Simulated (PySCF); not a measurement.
Eu(CN)3: one run

Eu(CN)3 (singlet in the valence; each metal's 4f electrons, 6 of them, lie in its core potential, out of spins and levels). PySCF 2.14.0, RKS PBE, Eu lcecp-1-SVP with ECP52, C def2-SVP, N def2-SVP; non-relativistic Hamiltonian with scalar-relativistic core potentials where named; density fitting; no spin-orbit coupling. The geometry is an unrelaxed template.

```python
mol = gto.M(atom='''
Eu     0.00000     0.00000     0.00000
C      2.47470     0.00000     0.00000
N      3.64480     0.00000     0.00000
C     -1.23740     2.14320     0.00000
N     -1.82240     3.15640     0.00000
C     -1.23740    -2.14320     0.00000
N     -1.82240    -3.15640     0.00000''',
    basis={'Eu': 'lcecp-1-SVP', 'C': 'def2-SVP', 'N': 'def2-SVP'},
    ecp={'Eu': 'lcecp-1-SVP'},
    charge=0, spin=0)
mf = dft.RKS(mol, xc='PBE')
mf.grids.atom_grid = (50, 194)  # f atoms: unpruned, at least (60, 302)
mf = mf.density_fit()  # fitting sets: Eu AutoAux, C def2-universal-JKFIT, N def2-universal-JKFIT
mf.conv_tol = 1e-08; mf.max_cycle = 55
mf.kernel(dm0)  # dm0: free metal ions and neutral atoms
```

Run from Python with OMP_NUM_THREADS=2; the lines above give its settings. Where DIIS fails, smearing, a level shift and second-order steps follow.
It took 6.1 s on 2 threads of Arm Neoverse V1 (shared host), peak memory 0.6 GiB.

(1) Where do the frontier levels lie, over both spins?

(2) What does the SCF print?

(3) What are the Mulliken charges and spins?

An lcecp potential fixes the number of 4f electrons, so in runs with it no electron can move into or out of that shell.

Results:

(1) HOMO -8.03 eV, LUMO -4.72 eV. The 4f levels lie in the core potential and are missing.

(2) 
```
init E= -317.326958216371
cycle= 1 E= -313.193642423354  delta_E= 4.13  |g|= 0.801  |ddm|= 3.62
cycle= 2 E= -311.774073776945  delta_E= 1.42  |g|= 2.55  |ddm|= 2.08
cycle= 3 E= -313.3318553189  delta_E= -1.56  |g|= 0.123  |ddm|=  1.7
cycle= 4 E= -313.334414050112  delta_E= -0.00256  |g|= 0.0541  |ddm|= 0.138
...
cycle= 9 E= -313.335383283581  delta_E= -3.79e-07  |g|= 5.77e-05  |ddm|= 0.000831
cycle= 10 E= -313.335383284395  delta_E= -8.13e-10  |g|= 3.19e-06  |ddm|= 4.05e-05
Extra cycle  E= -313.335383284374  delta_E= 2.1e-11  |g|= 9.53e-06  |ddm|= 1.06e-05
converged SCF energy = -313.335383284374
```

(3) 
```csv
atom,charge (e),spin (e)
Eu1,1.304,0.000
C2,-0.372,0.000
N3,-0.063,0.000
C4,-0.372,0.000
N5,-0.063,0.000
C6,-0.372,0.000
N7,-0.063,0.000
```
The spin of the 4f electrons in the core isn't counted.
